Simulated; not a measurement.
## Nudged elastic band run: AlFH₄O₂

input.yaml

```yaml
crystal:
  periodic: [false, false, false]
  atoms:
    - { symbol: Al, position_ang: [-0.023128, -0.208745, 0.002217] }
    - { symbol: H, position_ang: [0.052129, -0.624796, 1.536046] }
    - { symbol: O, position_ang: [1.357915, -0.275132, -0.970868] }
    - { symbol: H, position_ang: [2.241607, -0.539217, -0.753839] }
    - { symbol: O, position_ang: [-1.504989, -0.199394, -0.811506] }
    - { symbol: H, position_ang: [-2.374933, -0.401038, -0.494884] }
    - { symbol: F, position_ang: [0.065378, 1.73753, 0.686388] }
    - { symbol: H, position_ang: [0.113221, 1.610392, 1.602047] }
basis:
  gaussian: { orbitals: def2-SVP }
hamiltonian:
  xc: { name: BHLYP }
  dispersion: d4
neb:
  order_check: false
  images: 9
  f_tol: 0.05
  max_iterations: 24
  final_atoms:
    - { symbol: Al, position_ang: [-0.01400751, 0.56441538, -0.24867905] }
    - { symbol: H, position_ang: [0.06984868, -0.12530963, 1.93696232] }
    - { symbol: O, position_ang: [1.4394397, -0.16616226, -0.65225095] }
    - { symbol: H, position_ang: [1.65452495, -0.97534677, -1.09550814] }
    - { symbol: O, position_ang: [-1.54141363, -0.08337187, -0.48487117] }
    - { symbol: H, position_ang: [-1.85052855, -0.88243547, -0.88900884] }
    - { symbol: F, position_ang: [0.05763107, 2.14041484, 0.23125793] }
    - { symbol: H, position_ang: [0.11170529, 0.62739578, 1.99769889] }
  initial_path:
    images:
      - { positions_ang: [[-0.023128, -0.208745, 0.002217], [0.052129, -0.624796, 1.536046], [1.357915, -0.275132, -0.970868], [2.241607, -0.539217, -0.753839], [-1.504989, -0.199394, -0.811506], [-2.374933, -0.401038, -0.494884], [0.065378, 1.73753, 0.686388], [0.113221, 1.610392, 1.602047]] }
      - { positions_ang: [[-0.01887871, -0.16692785, 0.00164907], [0.04476459, -0.50130919, 1.6106937], [1.39263341, -0.22152006, -0.95759356], [2.15791857, -0.62346482, -0.81624583], [-1.51424896, -0.15652876, -0.82453739], [-2.31297688, -0.48661886, -0.52929351], [0.07360069, 1.76672602, 0.67581589], [0.10438729, 1.48924353, 1.63511264]] }
      - { positions_ang: [[-0.01462942, -0.12511071, 0.00108114], [0.03740018, -0.37782239, 1.68534139], [1.42735182, -0.16790811, -0.94431912], [2.07423013, -0.70771264, -0.87865267], [-1.52350891, -0.11366353, -0.83756877], [-2.25102077, -0.57219972, -0.56370302], [0.08182339, 1.79592204, 0.66524377], [0.09555359, 1.36809506, 1.66817827]] }
      - { positions_ang: [[-0.01038014, -0.08329356, 0.00051322], [0.03003577, -0.25433558, 1.75998909], [1.46207023, -0.11429617, -0.93104468], [1.9905417, -0.79196046, -0.9410595], [-1.53276887, -0.07079829, -0.85060016], [-2.18906465, -0.65778058, -0.59811254], [0.09004608, 1.82511806, 0.65467166], [0.08671988, 1.24694658, 1.70124391]] }
      - { positions_ang: [[-0.00613085, -0.04147641, -5.471e-05], [0.02267137, -0.13084878, 1.83463679], [1.49678864, -0.06068422, -0.91777024], [1.90685327, -0.87620828, -1.00346634], [-1.54202883, -0.02793305, -0.86363154], [-2.12710854, -0.74336144, -0.63252205], [0.09826878, 1.85431407, 0.64409954], [0.07788617, 1.12579811, 1.73430955]] }
      - { positions_ang: [[-0.00188156, 0.00034073, -0.00062264], [0.01530696, -0.00736197, 1.90928448], [1.53150704, -0.00707228, -0.9044958], [1.82316483, -0.9604561, -1.06587317], [-1.55128879, 0.01493218, -0.87666293], [-2.06515242, -0.8289423, -0.66693156], [0.10649147, 1.88351009, 0.63352743], [0.06905246, 1.00464964, 1.76737519]] }
      - { positions_ang: [[-0.00430675, 0.11315566, -0.05023392], [0.0262153, -0.0309515, 1.91482005], [1.51309357, -0.03889027, -0.85404683], [1.78943686, -0.96343423, -1.07180017], [-1.54931376, -0.00472863, -0.79830458], [-2.02222765, -0.83964094, -0.71134701], [0.09671939, 1.93489104, 0.55307353], [0.07758303, 0.92919887, 1.81343993]] }
      - { positions_ang: [[-0.00673194, 0.22597059, -0.0998452], [0.03712365, -0.05454104, 1.92035562], [1.49468011, -0.07070827, -0.80359786], [1.75570888, -0.96641236, -1.07772716], [-1.54733872, -0.02438944, -0.71994622], [-1.97930287, -0.85033957, -0.75576247], [0.08694731, 1.98627199, 0.47261963], [0.08611359, 0.85374809, 1.85950467]] }
      - { positions_ang: [[-0.00915713, 0.33878552, -0.14945648], [0.04803199, -0.07813057, 1.92589118], [1.47626664, -0.10252627, -0.75314889], [1.7219809, -0.9693905, -1.08365415], [-1.54536369, -0.04405025, -0.64158787], [-1.9363781, -0.8610382, -0.80017793], [0.07717523, 2.03765294, 0.39216573], [0.09464416, 0.77829732, 1.90556941]] }
      - { positions_ang: [[-0.01158232, 0.45160045, -0.19906776], [0.05894034, -0.1017201, 1.93142675], [1.45785317, -0.13434426, -0.70269992], [1.68825293, -0.97236863, -1.08958114], [-1.54338866, -0.06371106, -0.56322952], [-1.89345333, -0.87173683, -0.84459338], [0.06740315, 2.08903389, 0.31171183], [0.10317472, 0.70284655, 1.95163415]] }
      - { positions_ang: [[-0.01400751, 0.56441538, -0.24867905], [0.06984868, -0.12530963, 1.93696232], [1.4394397, -0.16616226, -0.65225095], [1.65452495, -0.97534677, -1.09550814], [-1.54141363, -0.08337187, -0.48487117], [-1.85052855, -0.88243547, -0.88900884], [0.05763107, 2.14041484, 0.23125793], [0.11170529, 0.62739578, 1.99769889]] }
```

Command:

```bash
$ dft run input.yaml --threads 1 --pin off --max-ram 2048MiB --backend cpu --events-out ev --progress --plain --runs-dir out
```

Output, in part (warnings, iteration lines):

```
NEB end point (image 0): max|allowed force component| = 2.907e-3 eV/Å (the criterion of neb.relax_end_points is 1.000e-2)
NEB end point (image 10): max|allowed force component| = 1.854e-2 eV/Å (the criterion of neb.relax_end_points is 1.000e-2)
NEB iter   1: max|band force component| = 7.364e0 eV/Å  barrier→ = 1.5792 eV  barrier← = 2.8497 eV  Δτ_max = 0.2000 Å  (271 SCF iters)
NEB iter   2: max|band force component| = 2.279e0 eV/Å  barrier→ = 0.4742 eV  barrier← = 1.7446 eV  Δτ_max = 0.2000 Å  (256 SCF iters)
NEB iter   3: max|band force component| = 2.510e0 eV/Å  barrier→ = 0.5167 eV  barrier← = 1.7871 eV  Δτ_max = 0.0998 Å  (263 SCF iters)
NEB iter   4: max|band force component| = 9.881e-1 eV/Å  barrier→ = 0.2665 eV  barrier← = 1.5369 eV  Δτ_max = 0.1976 Å  (258 SCF iters)
NEB iter   5: max|band force component| = 1.386e0 eV/Å  barrier→ = 0.2258 eV  barrier← = 1.4963 eV  Δτ_max = 0.1018 Å  (265 SCF iters)
NEB iter   6: max|band force component| = 1.068e0 eV/Å  barrier→ = 0.2190 eV  barrier← = 1.4895 eV  Δτ_max = 0.1003 Å  (258 SCF iters)
NEB iter   7: max|band force component| = 4.996e-1 eV/Å  barrier→ = 0.1910 eV  barrier← = 1.4614 eV  CI = image 3  Δτ_max = 0.1240 Å  (257 SCF iters)
NEB iter   8: max|band force component| = 5.357e-1 eV/Å  barrier→ = 0.1574 eV  barrier← = 1.4279 eV  CI = image 3  Δτ_max = 0.0655 Å  (259 SCF iters)
NEB iter   9: max|band force component| = 4.428e-1 eV/Å  barrier→ = 0.1450 eV  barrier← = 1.4155 eV  CI = image 3  Δτ_max = 0.0642 Å  (261 SCF iters)
NEB iter  10: max|band force component| = 2.999e-1 eV/Å  barrier→ = 0.1326 eV  barrier← = 1.4030 eV  CI = image 3  Δτ_max = 0.0650 Å  (259 SCF iters)
NEB iter  11: max|band force component| = 1.894e-1 eV/Å  barrier→ = 0.1202 eV  barrier← = 1.3907 eV  CI = image 3  Δτ_max = 0.0638 Å  (259 SCF iters)
NEB iter  12: max|band force component| = 1.563e-1 eV/Å  barrier→ = 0.1094 eV  barrier← = 1.3798 eV  CI = image 3  Δτ_max = 0.0656 Å  (266 SCF iters)
NEB iter  13: max|band force component| = 1.761e-1 eV/Å  barrier→ = 0.1003 eV  barrier← = 1.3708 eV  CI = image 3  Δτ_max = 0.0325 Å  (264 SCF iters)
NEB iter  14: max|band force component| = 1.377e-1 eV/Å  barrier→ = 0.0965 eV  barrier← = 1.3670 eV  CI = image 3  Δτ_max = 0.0321 Å  (266 SCF iters)
NEB iter  15: max|band force component| = 2.629e-1 eV/Å  barrier→ = 0.0935 eV  barrier← = 1.3640 eV  CI = image 3  Δτ_max = 0.0162 Å  (265 SCF iters)
NEB iter  16: max|band force component| = 1.532e-1 eV/Å  barrier→ = 0.0915 eV  barrier← = 1.3620 eV  CI = image 3  Δτ_max = 0.0321 Å  (268 SCF iters)
NEB iter  17: max|band force component| = 8.481e-2 eV/Å  barrier→ = 0.0889 eV  barrier← = 1.3594 eV  CI = image 3  Δτ_max = 0.0641 Å  (266 SCF iters)
NEB iter  18: max|band force component| = 1.683e-1 eV/Å  barrier→ = 0.0869 eV  barrier← = 1.3574 eV  CI = image 3  Δτ_max = 0.0322 Å  (263 SCF iters)
NEB iter  19: max|band force component| = 1.143e-1 eV/Å  barrier→ = 0.0863 eV  barrier← = 1.3568 eV  CI = image 3  Δτ_max = 0.0322 Å  (267 SCF iters)
NEB iter  20: max|band force component| = 1.092e-1 eV/Å  barrier→ = 0.0859 eV  barrier← = 1.3564 eV  CI = image 3  Δτ_max = 0.0322 Å  (266 SCF iters)
NEB iter  21: max|band force component| = 1.673e-1 eV/Å  barrier→ = 0.0856 eV  barrier← = 1.3561 eV  CI = image 3  Δτ_max = 0.0161 Å  (261 SCF iters)
NEB iter  22: max|band force component| = 7.276e-2 eV/Å  barrier→ = 0.0857 eV  barrier← = 1.3562 eV  CI = image 3  Δτ_max = 0.0325 Å  (257 SCF iters)
NEB iter  23: max|band force component| = 3.307e-1 eV/Å  barrier→ = 0.0857 eV  barrier← = 1.3561 eV  CI = image 3  Δτ_max = 0.0161 Å  (265 SCF iters)
NEB iter  24: max|band force component| = 5.373e-2 eV/Å  barrier→ = 0.0855 eV  barrier← = 1.3560 eV  CI = image 3  Δτ_max = 0.0319 Å  (235 SCF iters)
Error: NEB band did not converge after 24 iterations: max|band force component| = 5.37e-2 eV/Å (threshold 5.0e-2); raise `neb.max_iterations` in a new run, which can start from the last band evaluated (`neb.initial_path`, with `crystal.atoms` and `neb.final_atoms` set to its first and last images), …
```

The run ended unconverged. The band didn't meet its force threshold, so its energies are provisional: the largest band force was still 0.05 eV/Å, and over the last iterations the top stayed at 0.09 eV. Inner images lie below an end point, which means an intermediate or an end that isn't the lowest structure nearby. The orbitals stay closed-shell, which can raise the energy where a bond breaks towards radicals; this wasn't checked here.

Final band (atoms are numbered from 1 in the order of the input):

```json
{"image": "0", "path coordinate (Å)": "0.00", "energy (kcal/mol)": "0.0", "Al1–H2 (Å)": "1.59", "F7–H8 (Å)": "0.93", "H2–H8 (Å)": "2.24"}
{"image": "1", "path coordinate (Å)": "0.65", "energy (kcal/mol)": "-0.6", "Al1–H2 (Å)": "1.59", "F7–H8 (Å)": "0.93", "H2–H8 (Å)": "2.28"}
{"image": "2", "path coordinate (Å)": "1.30", "energy (kcal/mol)": "-2.0", "Al1–H2 (Å)": "1.59", "F7–H8 (Å)": "0.93", "H2–H8 (Å)": "1.94"}
{"image": "3", "path coordinate (Å)": "1.95", "energy (kcal/mol)": "2.0", "Al1–H2 (Å)": "1.69", "F7–H8 (Å)": "1.07", "H2–H8 (Å)": "1.17"}
{"image": "4", "path coordinate (Å)": "2.31", "energy (kcal/mol)": "-11.5", "Al1–H2 (Å)": "1.84", "F7–H8 (Å)": "1.43", "H2–H8 (Å)": "0.86"}
{"image": "5", "path coordinate (Å)": "2.67", "energy (kcal/mol)": "-26.0", "Al1–H2 (Å)": "2.06", "F7–H8 (Å)": "1.82", "H2–H8 (Å)": "0.77"}
{"image": "6", "path coordinate (Å)": "3.03", "energy (kcal/mol)": "-30.2", "Al1–H2 (Å)": "2.24", "F7–H8 (Å)": "2.15", "H2–H8 (Å)": "0.76"}
{"image": "7", "path coordinate (Å)": "3.39", "energy (kcal/mol)": "-30.8", "Al1–H2 (Å)": "2.31", "F7–H8 (Å)": "2.40", "H2–H8 (Å)": "0.75"}
{"image": "8", "path coordinate (Å)": "3.75", "energy (kcal/mol)": "-29.3", "Al1–H2 (Å)": "2.30", "F7–H8 (Å)": "2.35", "H2–H8 (Å)": "0.76"}
{"image": "9", "path coordinate (Å)": "4.10", "energy (kcal/mol)": "-28.6", "Al1–H2 (Å)": "2.30", "F7–H8 (Å)": "2.34", "H2–H8 (Å)": "0.76"}
{"image": "10", "path coordinate (Å)": "4.45", "energy (kcal/mol)": "-29.3", "Al1–H2 (Å)": "2.29", "F7–H8 (Å)": "2.33", "H2–H8 (Å)": "0.76"}
```

Run time: 15 min on 1 thread of AMD EPYC 7R43 64-Core Processor (Zen 3) (shared host), peak memory 0.18 GiB.
